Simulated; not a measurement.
Reactions of `FCC1=CC1`.

Isolated molecules relaxed with PBE0-D4/def2-TZVP; ΔE leaves out vibrations. CCSD(T)/CBS adds triple-zeta CCSD(T) − MP2 to the extrapolated MP2 energy (def2 sets, frozen cores). This one scheme is used for every species, atoms too. DFT in def2-TZVPP. Open shells (•) are unrestricted, without spin–orbit coupling. Spin–orbit coupling would lower the free atoms: a little for C, F. One conformer a species, not always the lowest.

```json
{"reaction": "`FCC1=CC1` → `C1=CC1` + `[CH]F`", "ωB97X-V (kcal/mol)": "93.3", "CCSD/CBS(def2) (kcal/mol)": "90.8", "PBE0-D4 (kcal/mol)": "98.4", "CCSD(T)/CBS(def2) (kcal/mol)": "91.4"}
{"reaction": "`FCC1=CC1` → `C=C/C=C\\F`", "ωB97X-V (kcal/mol)": "-31.1", "CCSD/CBS(def2) (kcal/mol)": "-34.4", "PBE0-D4 (kcal/mol)": "-32.2", "CCSD(T)/CBS(def2) (kcal/mol)": "-34.9"}
{"reaction": "`FCC1=CC1` + CH₃OH → `COC1=CC1` + `CF`", "ωB97X-V (kcal/mol)": "6.2", "CCSD/CBS(def2) (kcal/mol)": "8.1", "PBE0-D4 (kcal/mol)": "6.2", "CCSD(T)/CBS(def2) (kcal/mol)": "7.6"}
{"reaction": "`FCC1=CC1` → `CC#CCF`", "ωB97X-V (kcal/mol)": "-17.7", "CCSD/CBS(def2) (kcal/mol)": "-21.4", "PBE0-D4 (kcal/mol)": "-17.0", "CCSD(T)/CBS(def2) (kcal/mol)": "-21.1"}
{"reaction": "`FCC1=CC1` → 4 C• + F• + 5 H•", "ωB97X-V (kcal/mol)": "988.2", "CCSD/CBS(def2) (kcal/mol)": "967.0", "PBE0-D4 (kcal/mol)": "999.8", "CCSD(T)/CBS(def2) (kcal/mol)": "983.9"}
{"reaction": "`FCC1=CC1` + `NB(N)O` → `NB(O)NCF` + `C1=CC1`", "ωB97X-V (kcal/mol)": "2.5", "CCSD/CBS(def2) (kcal/mol)": "3.4", "PBE0-D4 (kcal/mol)": "3.4", "CCSD(T)/CBS(def2) (kcal/mol)": "3.0"}
{"reaction": "`FCC1=CC1` → `CC1=CC1F`", "ωB97X-V (kcal/mol)": "-11.8", "CCSD/CBS(def2) (kcal/mol)": "-11.1", "PBE0-D4 (kcal/mol)": "-12.0", "CCSD(T)/CBS(def2) (kcal/mol)": "-11.2"}
{"reaction": "`FCC1=CC1` + NH₃ → `NC1=CC1` + `CF`", "ωB97X-V (kcal/mol)": "3.4", "CCSD/CBS(def2) (kcal/mol)": "5.2", "PBE0-D4 (kcal/mol)": "2.4", "CCSD(T)/CBS(def2) (kcal/mol)": "5.3"}
{"reaction": "`FCC1=CC1` + H₂ → `CC1=CC1` + H–F", "ωB97X-V (kcal/mol)": "-24.5", "CCSD/CBS(def2) (kcal/mol)": "-28.2", "PBE0-D4 (kcal/mol)": "-26.3", "CCSD(T)/CBS(def2) (kcal/mol)": "-27.7"}
{"reaction": "`FCC1=CC1` → `C#CC(C)F`", "ωB97X-V (kcal/mol)": "-15.9", "CCSD/CBS(def2) (kcal/mol)": "-20.3", "PBE0-D4 (kcal/mol)": "-13.7", "CCSD(T)/CBS(def2) (kcal/mol)": "-20.2"}
```

Largest T1 diagnostic: 0.018, for `[CH]F`.

Wall times of runs on species here (2 to 12 atoms): PBE0-D4/def2-TZVPP single point (17 runs), 0.05 to 3.9 s each; wB97X-V/def2-TZVPP single point (17 runs), 0.15 to 11 s each; PBE0-D4/def2-TZVP relaxation (17 runs), 0.15 to 40 s each; CCSD(T)/def2-TZVPP single point (17 runs), 0.1 s to 3.2 min each; PBE0-D4/def2-TZVP vibrational analysis (15 runs), 0.15 s to 4.5 min each. They ran on 2 to 4 threads of various AMD EPYC, Arm Neoverse and Intel Xeon processors (where recorded). Some hosts were shared, and the program was a development build.
